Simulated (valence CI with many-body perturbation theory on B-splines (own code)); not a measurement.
**E1 line list for Fr73+**

Level of theory: configuration interaction combined with many-body perturbation theory (CI+MBPT): four valence electrons over a frozen Dirac-Fock core [Ne], radial functions for each j: 11 s, 11 p, 10 d, 8 f, 5 g, 2 h, with the one-electron correlation potential Σ1 (screened to all orders), the two-electron term Σ2, the three-electron term Σ3, Breit, model QED; selected single and double excitations, second order for the rest, scaled by the run's own slope (own B-spline code, finite nucleus).

No measured spectrum was set against this ion. As an estimate, large intervals hold to a few tenths of a per cent, small ones and those within an open d or f shell to about a per cent. Among the levels kept, up to 590 cm⁻¹ of a level comes from second order outside the variational space, and about a tenth of that is noise between levels of different J, which matters for small intervals.

Lines 201 to 250 of 553 in falling wavelength, among levels below 3231.3 eV, chosen from the strongest by gf and those to the six lowest levels. Wavelengths and rates use the calculated energies. Electric multipoles are in the length gauge with retardation, E1 and E2 with the static RPA response of the core. Weak lines are less certain than strong ones. Lines between different terms over intervals too small for the method are left out, as are lines whose strength nearly cancels. The highest levels of a list are the least certain.

Levels are named by their leading jj configuration (3d3/2^4 stands for four electrons in 3d with j = 3/2), which in mixed levels can hold well under half, so a name can repeat and another be missing. Letters in brackets count levels of one name in rising energy.

| λ vac (nm) | Upper | Lower | A (s⁻¹) | S (a.u.) |
| --- | --- | --- | --- | --- |
| 2.578 | (3s 3p1/2 3d5/2^2) J=5 | (3s 3p1/2 3p3/2 3d5/2) J=5 | 3.24e+11 | 3.01e-02 |
| 2.572 | (3s^2 3d5/2^2) J=2 | (3s^2 3p3/2 3d5/2) J=2 | 9.79e+11 | 4.11e-02 |
| 2.569 | (3s^2 3d5/2^2) J=4 | (3s^2 3p3/2 3d5/2) J=4 | 3.79e+11 | 2.86e-02 |
| 2.568 | (3s 3p1/2 3p3/2 3d5/2) J=3 [b] | (3s 3p1/2 3p3/2^2) J=2 [a] | 1.50e+11 | 8.80e-03 |
| 2.565 | (3p1/2^2 3d5/2^2) J=2 | (3p1/2^2 3p3/2 3d5/2) J=2 | 4.14e+11 | 1.73e-02 |
| 2.564 | (3s 3p3/2^2 3d5/2) J=3 [c] | (3s 3p3/2^3) J=2 | 1.07e+12 | 6.25e-02 |
| 2.561 | (3s 3p1/2^2 3d5/2) J=2 | (3s 3p1/2^2 3p3/2) J=2 | 1.01e+11 | 4.18e-03 |
| 2.557 | (3s 3p3/2^2 3d5/2) J=2 [b] | (3s 3p3/2^3) J=2 | 3.01e+11 | 1.24e-02 |
| 2.550 | (3p1/2^2 3d3/2 3d5/2) J=2 | (3p1/2^2 3p3/2 3d3/2) J=2 | 1.35e+11 | 5.55e-03 |
| 2.544 | (3s 3p1/2 3d5/2^2) J=1 [a] | (3s 3p1/2 3p3/2 3d5/2) J=1 [a] | 3.99e+11 | 9.72e-03 |
| 2.537 | (3s 3p1/2 3d5/2^2) J=3 [a] | (3s 3p1/2 3p3/2 3d5/2) J=3 [a] | 1.45e+11 | 8.17e-03 |
| 2.532 | (3s 3p1/2 3d5/2^2) J=4 [a] | (3s 3p1/2 3p3/2 3d5/2) J=4 [a] | 3.68e+11 | 2.66e-02 |
| 2.528 | (3s 3p1/2 3d3/2 3d5/2) J=3 [b] | (3s 3p1/2 3p3/2 3d3/2) J=3 [a] | 1.20e+11 | 6.72e-03 |
| 2.476 | (3s 3p1/2 3p3/2 3d5/2) J=3 [c] | (3s 3p1/2 3p3/2^2) J=2 [a] | 1.89e+11 | 9.90e-03 |
| 2.359 | (3s^2 3p3/2^2) J=2 | (3s^2 3p1/2 3d3/2) J=2 | 5.85e+08 | 1.89e-05 |
| 2.283 | (3s^2 3p3/2^2) J=2 | (3s 3p1/2^2 3p3/2) J=1 | 6.32e+09 | 1.86e-04 |
| 2.183 | (3s^2 3p3/2^2) J=0 | (3s 3p1/2^2 3p3/2) J=1 | 5.11e+09 | 2.62e-05 |
| 2.161 | (3s^2 3p3/2^2) J=2 | (3s 3p1/2^2 3p3/2) J=2 | 1.94e+09 | 4.84e-05 |
| 1.306 | (3s 3p3/2^2 3d5/2) J=4 [a] | (3s^2 3p3/2 3d5/2) J=3 | 1.36e+12 | 1.34e-02 |
| 1.286 | (3s 3p3/2^2 3d5/2) J=0 | (3s^2 3p3/2 3d5/2) J=1 | 2.97e+12 | 3.12e-03 |
| 1.281 | (3s 3p1/2 3p3/2 3d3/2) J=2 [a] | (3s^2 3p1/2 3d3/2) J=2 | 1.16e+11 | 6.04e-04 |
| 1.276 | (3s 3p3/2^2 3d3/2) J=1 [a] | (3s^2 3p3/2 3d3/2) J=0 | 1.07e+12 | 3.31e-03 |
| 1.275 | (3s 3p3/2^2 3d3/2) J=3 [a] | (3s^2 3p3/2 3d3/2) J=2 | 1.96e+12 | 1.40e-02 |
| 1.275 | (3s 3p1/2 3p3/2^2) J=2 [a] | (3s^2 3p1/2 3p3/2) J=2 | 4.67e+10 | 2.39e-04 |
| 1.271 | (3s 3p1/2 3p3/2 3d5/2) J=2 [a] | (3s^2 3p1/2 3d5/2) J=2 | 1.02e+12 | 5.17e-03 |
| 1.269 | (3s 3p3/2^2 3d3/2) J=2 [b] | (3s^2 3p3/2 3d3/2) J=1 | 1.63e+12 | 8.22e-03 |
| 1.268 | (3s 3p1/2 3p3/2 3d3/2) J=1 [a] | (3s^2 3p1/2 3d3/2) J=2 | 9.25e+10 | 2.79e-04 |
| 1.262 | (3s 3p3/2^2 3d5/2) J=5 | (3s^2 3p3/2 3d5/2) J=4 | 2.56e+12 | 2.79e-02 |
| 1.261 | (3p1/2 3p3/2^2 3d3/2) J=2 [b] | (3s 3p1/2 3p3/2 3d3/2) J=1 [d] | 1.26e+12 | 6.21e-03 |
| 1.260 | (3s 3p1/2 3p3/2^2) J=2 [a] | (3s^2 3p1/2 3p3/2) J=1 | 2.06e+12 | 1.02e-02 |
| 1.259 | (3s 3p1/2 3p3/2 3d3/2) J=3 [a] | (3s^2 3p1/2 3d3/2) J=2 | 9.24e+10 | 6.37e-04 |
| 1.258 | (3s 3p1/2 3p3/2 3d3/2) J=2 [a] | (3s 3p1/2^2 3p3/2) J=1 | 4.91e+11 | 2.41e-03 |
| 1.257 | (3p1/2 3p3/2^2 3d3/2) J=1 [a] | (3s 3p1/2 3p3/2 3d3/2) J=1 [c] | 2.52e+12 | 7.42e-03 |
| 1.256 | (3s 3p3/2^2 3d5/2) J=4 [a] | (3s^2 3p3/2 3d5/2) J=4 | 1.89e+12 | 1.66e-02 |
| 1.252 | (3s 3p3/2^2 3d3/2) J=4 | (3s^2 3p3/2 3d3/2) J=3 | 4.42e+12 | 3.85e-02 |
| 1.251 | (3p1/2 3p3/2^2 3d3/2) J=2 [c] | (3s 3p1/2 3p3/2 3d3/2) J=1 [d] | 1.45e+12 | 7.00e-03 |
| 1.250 | (3s 3p1/2 3p3/2 3d3/2) J=0 [a] | (3s 3p1/2^2 3p3/2) J=1 | 1.53e+11 | 1.47e-04 |
| 1.250 | (3p1/2 3p3/2^2 3d3/2) J=1 [a] | (3s 3p1/2 3p3/2 3d3/2) J=1 [b] | 1.54e+12 | 4.44e-03 |
| 1.249 | (3p1/2 3p3/2^2 3d3/2) J=0 | (3s 3p1/2 3p3/2 3d3/2) J=1 [c] | 7.73e+12 | 7.43e-03 |
| 1.247 | (3p1/2 3p3/2^2 3d3/2) J=3 [b] | (3s 3p1/2 3p3/2 3d3/2) J=2 [d] | 5.97e+12 | 4.00e-02 |
| 1.246 | (3s 3p3/2^2 3d5/2) J=2 [a] | (3s^2 3p3/2 3d5/2) J=1 | 8.02e+11 | 3.82e-03 |
| 1.244 | (3s 3p1/2 3p3/2^2) J=3 | (3s^2 3p1/2 3p3/2) J=2 | 1.47e+12 | 9.76e-03 |
| 1.244 | (3p1/2 3p3/2^2 3d3/2) J=3 [a] | (3s 3p1/2 3p3/2 3d3/2) J=2 [c] | 6.11e+11 | 4.06e-03 |
| 1.243 | (3s 3p1/2 3p3/2 3d5/2) J=3 [b] | (3s^2 3p1/2 3d5/2) J=3 | 1.06e+12 | 7.06e-03 |
| 1.242 | (3p1/2^2 3p3/2^2) J=2 | (3s^2 3p1/2 3d3/2) J=2 | 2.05e+11 | 9.70e-04 |
| 1.242 | (3p1/2 3p3/2^2 3d3/2) J=3 [a] | (3s 3p1/2 3p3/2 3d3/2) J=3 [c] | 9.25e+11 | 6.13e-03 |
| 1.238 | (3p1/2 3p3/2^2 3d3/2) J=4 | (3s 3p1/2 3p3/2 3d3/2) J=3 [c] | 4.02e+12 | 3.39e-02 |
| 1.238 | (3p1/2 3p3/2^2 3d3/2) J=2 [a] | (3s 3p1/2 3p3/2 3d3/2) J=2 [b] | 2.99e+12 | 1.40e-02 |
| 1.237 | (3s 3p1/2 3p3/2 3d5/2) J=4 [b] | (3s^2 3p1/2 3d5/2) J=3 | 5.71e+11 | 4.80e-03 |
| 1.236 | (3p1/2^2 3p3/2 3d5/2) J=2 | (3s 3p1/2^2 3d5/2) J=2 | 1.40e+12 | 6.54e-03 |

The calculation behind this needed 2 min of wall time on one thread of AMD EPYC 7R43 (Zen 3). The host was shared with other jobs, which can slow a run.
